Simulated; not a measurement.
A set of 12 reactions (ligand exchange), with CCSD(T)/CBS values in kJ/mol:

```json
{"reaction": "`[Cl][Hf]([Cl])([Cl])[Cl]` + HI → `[Cl][Hf]([Cl])([Cl])[I]` + HCl", "ΔE": "8.2"}
{"reaction": "`C[CH2][AlH][OH]` + HI → `[OH][AlH][I]` + `CC`", "ΔE": "-176.2"}
{"reaction": "`[CH3][Hf]([F])([F])[F]` + HCl → `[CH3][Hf]([F])([F])[Cl]` + H–F", "ΔE": "13.6"}
{"reaction": "`F[CH2][Al]([SiH3])[SiH3]` + `N=C(O)[SiH3]` → `N=C([SiH3])O[SiH3]` + `F[CH2][AlH][SiH3]`", "ΔE": "-72.8"}
{"reaction": "`NB(Cl)[O][GeH3]` + `OC=S` → `NB(Cl)OC=S` + `[OH][GeH3]`", "ΔE": "13.8"}
{"reaction": "`C[O][Zr]([OH])([NH]C(C)(C)C)[O]C` + `CC(C)N` → `C[O][Zr]([OH])([NH]C(C)C)[O]C` + `CC(C)(C)N`", "ΔE": "2.7"}
{"reaction": "`[F][SbH][SeH]` + H–F → `[F][SbH][F]` + H₂Se", "ΔE": "23.8"}
{"reaction": "`OCOC[SiH3]` + `CSCS` → `CSCS[SiH3]` + `COCO`", "ΔE": "-81.0"}
{"reaction": "`C[SiH]1CS1` + HI → `I[SiH]1CS1` + CH₄", "ΔE": "-89.6"}
{"reaction": "`O[SiH2]C[SiH](O)O` + `OCO` → `OCO[SiH2]O` + `C[SiH](O)O`", "ΔE": "-91.6"}
{"reaction": "`BBCOC` + `CC(O)[SeH]` → `B[Se]C(C)O` + `BCOC`", "ΔE": "-121.7"}
{"reaction": "`BC#N` + `BNCC` → `BN(B)CC` + `C#N`", "ΔE": "-52.9"}
```

Program: an electronic-structure code. Geometries: PBE0-D4/def2-TZVP. ΔE: electronic, gas phase. CCSD(T)/CBS is the MP2 limit (def2-TZVPP, def2-QZVPP) plus CCSD(T) − MP2 in def2-TZVPP, frozen cores. This one scheme is used for every species. Functionals use def2-TZVPP. B3LYP here is the variant with VWN-RPA as its local correlation; programs differ in this. Elements past krypton have def2 core potentials. For Ge, Hf, I, Sb, Se, Zr outer-core shells are correlated without core-valence functions, which leaves a few kJ/mol of doubt a bond. Scalar relativity is left out up to krypton. One conformer a species, not always the lowest.

Give the mean, mean absolute and largest difference (level minus CCSD(T)/CBS, kJ/mol) for: PBE-D4, r2SCAN-D4, B3LYP-D4, ωB97X-V, ωB97M-V, B2PLYP, r2SCAN, B3LYP, MP2/def2-TZVPP, CCSD(T)/def2-TZVPP, HF/def2-QZVPP, MP2/def2-QZVPP, SCS-MP2/def2-QZVPP, HF/CBS(def2). (An estimate is asked.)

The program gave:
```json
{"level": "PBE-D4", "mean": "6.4", "mean absolute": "6.8", "largest": "25.8"}
{"level": "r2SCAN-D4", "mean": "2.5", "mean absolute": "4.2", "largest": "10.3"}
{"level": "B3LYP-D4", "mean": "2.7", "mean absolute": "4.2", "largest": "9.2"}
{"level": "ωB97X-V", "mean": "2.9", "mean absolute": "5.8", "largest": "-16.7"}
{"level": "ωB97M-V", "mean": "2.2", "mean absolute": "4.9", "largest": "-11.2"}
{"level": "B2PLYP", "mean": "0.8", "mean absolute": "4.4", "largest": "-10.5"}
{"level": "r2SCAN", "mean": "2.5", "mean absolute": "4.6", "largest": "11.5"}
{"level": "B3LYP", "mean": "3.8", "mean absolute": "7.8", "largest": "14.9"}
{"level": "MP2/def2-TZVPP", "mean": "-3.2", "mean absolute": "4.0", "largest": "-9.0"}
{"level": "CCSD(T)/def2-TZVPP", "mean": "1.4", "mean absolute": "2.3", "largest": "8.4"}
{"level": "HF/def2-QZVPP", "mean": "-2.6", "mean absolute": "11.0", "largest": "-22.0"}
{"level": "MP2/def2-QZVPP", "mean": "-4.1", "mean absolute": "5.0", "largest": "-10.0"}
{"level": "SCS-MP2/def2-QZVPP", "mean": "-3.1", "mean absolute": "3.4", "largest": "-12.9"}
{"level": "HF/CBS(def2)", "mean": "-2.6", "mean absolute": "11.1", "largest": "-22.2"}
```

The largest T1 diagnostic in the set is 0.018, for `OC=S` (customary mark 0.02).

CCSD(T)/CBS is a level of theory with its own doubt, and the functionals carry their triple-zeta basis error, so these figures describe this set and don't rank the functionals.

Wall times of runs on species here (2 to 28 atoms): PBE0-D4/def2-TZVPP single point (44 runs), 0.15 to 12 s each on 2 to 10 threads, plus one NVIDIA H100 GPU for 3 of the runs; B3LYP-D4/def2-TZVPP single point (44 runs), 0.25 to 13 s each on 2 to 10 threads, plus one NVIDIA H100 GPU for 3 of the runs; CCSD(T)/def2-QZVPP single point (13 runs), 0.75 s to 4.8 min each on 2 to 4 threads, plus one NVIDIA H100 GPU for 3 of the runs; wB97M-V/def2-TZVPP single point (44 runs), 0.55 to 31 s each on 2 to 10 threads, plus one NVIDIA H100 GPU for 3 of the runs; PBE0-D4/def2-TZVP relaxation (44 runs), 0.65 s to 4.1 min each on 2 to 10 threads, plus one NVIDIA H100 GPU for 4 of the runs; CCSD(T)/def2-TZVPP single point (44 runs), 0.25 s to 10 min each on 2 to 10 threads, plus one NVIDIA H100 GPU for 5 of the runs. They ran on various AMD EPYC, Arm Neoverse and Intel Xeon processors (where recorded). Some hosts and some GPUs were shared, and the program was a development build.
